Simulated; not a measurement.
Reactions of `[NH2][Zn][N]1C[SiH2]1`.

Isolated molecules relaxed with PBE0-D4/def2-TZVP; ΔE leaves out vibrations. CBS: MP2 limit from def2 TZ/QZ plus the TZ coupled-cluster correction, frozen cores. This one scheme is used for every species, atoms too. For atomizations the MP2-based limit and the directly extrapolated one differ by several kJ/mol either way, and by 10 to 25 for some Ge, Se and Sn compounds, so smaller differences from it don't rank the levels. DFT in def2-TZVPP. Open shells (•) are unrestricted, without spin–orbit coupling. Spin–orbit coupling would lower the free atoms: a little for C, Si. Bonds to Zn are less sure, by a few kJ/mol each and by 10 to 20 or more in all where they break to atoms, as the def2 sets lack core-valence functions. Scalar relativity is left out up to krypton. One conformer a species, not always the lowest.

```tsv
reaction	PBE0-D4 (kJ/mol)
`[NH2][Zn][N]1C[SiH2]1` + H₂O → `[NH2][Zn][OH]` + `C1N[SiH2]1`	0
`[NH2][Zn][N]1C[SiH2]1` + H₂S → `[NH2][Zn][SH]` + `C1N[SiH2]1`	-65
`[NH2][Zn][N]1C[SiH2]1` + `BN([SiH3])[SiH3]` → `[NH2][Zn][N]([SiH3])[SiH3]` + `BN1C[SiH2]1`	-26
`[NH2][Zn][N]1C[SiH2]1` + `BC` → `[CH3][Zn][NH2]` + `BN1C[SiH2]1`	-95
`[NH2][Zn][N]1C[SiH2]1` → C• + 6 H• + 2 N• + Si• + Zn (atom)	3488
`[NH2][Zn][N]1C[SiH2]1` + dimethylamine → `C[N](C)[Zn][NH2]` + `C1N[SiH2]1`	31
`[NH2][Zn][N]1C[SiH2]1` + `[SiH3]N[SiH3]` → `[NH2][Zn][N]([SiH3])[SiH3]` + `C1N[SiH2]1`	-6
`[NH2][Zn][N]1C[SiH2]1` + `OCF` → `[NH2][Zn][O]CF` + `C1N[SiH2]1`	-13
`[NH2][Zn][N]1C[SiH2]1` + `BO[SiH3]` → `[NH2][Zn][O][SiH3]` + `BN1C[SiH2]1`	-32
`[NH2][Zn][N]1C[SiH2]1` + `BOC` → `C[O][Zn][NH2]` + `BN1C[SiH2]1`	12
```

(1) Give the CCSD(T)/CBS values in the same order. (An estimate is asked.)

Largest T1 diagnostic: 0.017, for Zn (atom).

Answers

(1) The calculation gave: 0, -60, -24, -90, 3490, 32, -7, -17, -32, 15 kJ/mol.

Wall times of runs on species here (3 to 13 atoms): PBE0-D4/def2-TZVPP single point (20 runs), 0.2 to 7 s each on 2 to 4 threads; PBE0-D4/def2-TZVP vibrational analysis (20 runs), 0.8 s to 5.4 min each on 2 to 4 threads, plus one NVIDIA H100 GPU for one of the runs. They ran on various AMD EPYC, Arm Neoverse and Intel Xeon processors (where recorded). Some hosts and some GPUs were shared with other jobs. The program was a development build.
